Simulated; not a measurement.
Values are calculated unless marked as measured or tabulated.
All-electron atom: Se8+ in [Ne] 3s2 3p5.75 3d8 4f0.25 (fractional occupations, a model configuration).

Level of theory: Dirac Kohn-Sham, PBE, spin-unpolarised, spherical densities, point nucleus; open shells fill j = l - 1/2 first (a radial shooting solver on a logarithmic mesh with Libxc functionals).

Energy parts (hartree):
total: -2405.85230
kinetic: 2464.38395
electron-nucleus: -5650.86721
Hartree: 863.25074
exchange-correlation: -82.61977

Orbitals (lengths in bohr, moments of r in powers of bohr; <r^-3> diverges for s and p1/2; r(90%) holds 90 % of the orbital's charge):
orbital  occ.  eigenvalue (hartree)  r(90%)  <r^-3>       <r^4>  small-component weight
1s1/2       2             -465.7608  0.0788       -  0.00001763                1.52e-02
2s1/2       2             -65.34174   0.303       -    0.003528                2.98e-03
2p1/2       2             -59.27826   0.276       -    0.002442                2.97e-03
2p3/2       4             -57.74170   0.281    1179    0.002629                2.91e-03
3s1/2       2             -13.68832   0.829       -      0.2009                7.46e-04
3p1/2       2             -11.59713   0.852       -      0.2223                7.00e-04
3p3/2    3.75             -11.36473   0.865   180.0      0.2364                6.84e-04
3d3/2       4              -7.76022   0.914   23.67      0.2956                5.84e-04
3d5/2       4              -7.72151   0.918   22.98      0.3012                5.79e-04
4f5/2    0.25              -2.31179    2.83  0.3739       26.23                7.73e-05
4f7/2       0              -2.31137    2.83  0.3730       26.26                7.73e-05

The highest occupied level is 4f5/2 at -62.907 eV. Summed over all electrons, <r^2> = 7.346 bohr^2, which gives a Langevin (diamagnetic) susceptibility term of -5.82 x 10^-6 cm^3/mol. The density falls to 0.001 e/bohr^3 at r = 2.53 bohr.

Time and hardware: the calculation behind this took 0.14 s (wall time) on one thread (processor not recorded).
